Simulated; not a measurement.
Reactions of `CO[SiH2]CN`.

Calculated with an electronic-structure code (gas phase, PBE0-D4/def2-TZVP geometries, no zero-point term in ΔE). CCSD(T)/CBS is the MP2 limit (def2-TZVPP, def2-QZVPP) plus CCSD(T) − MP2 in def2-TZVPP, frozen cores. This one scheme is used for every species. For As, Se outer-core shells are correlated without core-valence functions, which leaves a few kJ/mol of doubt a bond. Scalar relativity is left out up to krypton. Each species was taken in one conformer, which may not be the lowest.

(1) Order these by ΔE at CCSD(T)/CBS, lowest first. (An estimate is asked.)
A. `CO[SiH2]CN` + `N1[SiH2][AsH]1` → `C[As]1N[SiH2]1` + `NC[SiH2]O`
B. `CO[SiH2]CN` + `F[SiH2]N[SiH3]` → `CO[SiH2]N[SiH2]F` + `NC[SiH3]`
C. `CO[SiH2]CN` + `OCCO` → `COCCO` + `NC[SiH2]O`
D. `CO[SiH2]CN` + ethanol → `CCO[SiH2]OC` + CH₃NH₂
E. `CO[SiH2]CN` + H–F → `CO[SiH2]CF` + NH₃
F. `CO[SiH2]CN` + `B[CH2][AlH][CH3]` → `B[SiH2]CN` + `CO[CH2][AlH][CH3]`
G. `CO[SiH2]CN` + `F[SiH2]S[SiH3]` → `CO[SiH2]S[SiH2]F` + `NC[SiH3]`
H. `CO[SiH2]CN` + `C[Se][BH][AlH2]` → `CO[SiH2][BH][AlH2]` + `C[Se]CN`

Largest T1 diagnostic: 0.014, for `C[Se][BH][AlH2]`.

## Answers

(1) D (-29.2 kcal/mol), A (-18.1 kcal/mol), C (-5.1 kcal/mol), B (-3.1 kcal/mol), G (-0.6 kcal/mol), E (+5.6 kcal/mol), H (+34.2 kcal/mol), F (+64.5 kcal/mol).

Wall-clock times of runs on species here: PBE0-D4/def2-TZVP vibrational analysis (14 runs), 1.2 s to 8.5 min each. They ran on 2 to 4 threads of various AMD EPYC and Arm Neoverse processors (where recorded), plus one NVIDIA H100 GPU for 2 of the runs. Some shared hosts and GPUs; development build.
